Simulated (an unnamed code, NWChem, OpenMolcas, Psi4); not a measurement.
# A small benchmark: atomisation enthalpy at 298 K

8 molecules holding an element from Na to Cl; the atomisation enthalpy at 298 K in kJ/mol, computed less measured. Shapes, held fixed at every level: PBE0-D4/def2-TZVP. Flexible molecules stand in one conformer, not always the lowest. Thermal terms are harmonic and unscaled (PBE0-D4/def2-TZVP); the spin-orbit lowering of the free atoms is taken from their spectra. Programs: unnamed code, NWChem 7.3.0, OpenMolcas 26.06, Psi4 1.11. A level may come from different programs for different species; with the same settings they agree closely. Measured values: Active Thermochemical Tables, CRC Handbook of Chemistry and Physics, NIST-JANAF tables.

Levels: A = HF/3-21G; B = B3LYP/cc-pVDZ; C = r2SCAN0-D4/def2-TZVPP; D = wB97X-V/def2-TZVPP; E = CCSD(T)/def2-SVP.

```json
{"molecule": "SiCl4 (silicon tetrachloride)", "from tabulated heats": "1598", "A": "-902", "B": "-181", "C": "-11", "D": "+8", "E": "-189"}
{"molecule": "C2H3ClO (acetyl chloride)", "from tabulated heats": "2700", "A": "-1067", "B": "-64", "C": "-47", "D": "0", "E": "-141"}
{"molecule": "C2H2Cl4 (1,1,2,2-tetrachloroethane)", "from tabulated heats": "2504", "A": "-1145", "B": "-139", "C": "-35", "D": "+7", "E": "-189"}
{"molecule": "C2H4Cl2 (1,1-dichloroethane)", "from tabulated heats": "2676", "A": "-925", "B": "-85", "C": "-21", "D": "+7", "E": "-148"}
{"molecule": "Si(CH3)Cl3 (methyltrichlorosilane)", "from tabulated heats": "2714", "A": "-1018", "B": "-134", "C": "+30", "D": "+53", "E": "-173"}
{"molecule": "C2H6S (dimethyl sulfide)", "from tabulated heats": "3056", "A": "-980", "B": "-83", "C": "-24", "D": "+7", "E": "-169"}
{"molecule": "C2H6S2 (dimethyl disulfide)", "from tabulated heats": "3320", "A": "-1264", "B": "-118", "C": "-27", "D": "+14", "E": "-235"}
{"molecule": "C3H8S (2-propanethiol)", "from tabulated heats": "4248", "A": "-1304", "B": "-108", "C": "-33", "D": "+6", "E": "-195"}
```

**Question.** Which level does best on this set, which worst, and which err to one side?

**Answer.** 
```json
{"level": "HF/3-21G", "kind": "Hartree–Fock", "mean error": "-1075.6", "mean absolute error": "1075.6", "worst case": "C3H8S"}
{"level": "B3LYP/cc-pVDZ", "kind": "global hybrid", "mean error": "-114.0", "mean absolute error": "114.0", "worst case": "SiCl4"}
{"level": "r2SCAN0-D4/def2-TZVPP", "kind": "global hybrid", "mean error": "-21.0", "mean absolute error": "28.5", "worst case": "C2H3ClO"}
{"level": "wB97X-V/def2-TZVPP", "kind": "range-separated hybrid", "mean error": "+12.8", "mean absolute error": "12.8", "worst case": "Si(CH3)Cl3"}
{"level": "CCSD(T)/def2-SVP", "kind": "coupled cluster or CI", "mean error": "-179.9", "mean absolute error": "179.9", "worst case": "C2H6S2"}
```

On this set wB97X-V/def2-TZVPP has the smallest mean absolute error and HF/3-21G the largest. HF/3-21G is too low in 8 of 8; B3LYP/cc-pVDZ is too low in 8 of 8; r2SCAN0-D4/def2-TZVPP is too low in 7 of 8; wB97X-V/def2-TZVPP is too high in 7 of 8; CCSD(T)/def2-SVP is too low in 8 of 8. The heats of C2H2Cl4 come from older tables and can be uncertain by 10 kJ/mol or more. The tabulated value of Si(CH3)Cl3 is in doubt (older tables, estimates, or at odds with other calculations) and kept here. Over the 7 molecules whose values aren't doubted the mean absolute errors are A 1083.9; B 111.1; C 28.3; D 7.0; E 180.9. Hartree–Fock lacks correlation and underbinds. Rows in very small basis sets show the basis more than the method. Correlated wave functions converge slowly with the basis. The set is small.

Cost: 151 timed runs behind this, on 1 to 4 threads of various AMD EPYC, Arm Neoverse and Intel Xeon processors (where recorded). Of these: CCSD(T)/def2-SVP single point in the unnamed code (8 runs, 5 to 12 atoms), 1.1 to 10 s each on 2 to 4 threads; r2SCAN0-D4/def2-TZVPP single point in the unnamed code (8 runs, 5 to 12 atoms), 2.3 to 15 s each on 2 to 4 threads; wB97X-V/def2-TZVPP single point in the unnamed code (8 runs, 5 to 12 atoms), 3.5 to 23 s each on 2 to 4 threads; PBE0-D4/def2-TZVP vibrational analysis in the unnamed code (8 runs, 5 to 12 atoms), 40 s to 9.3 min each on 2 to 4 threads. Some hosts were shared, and the unnamed code was a development build.
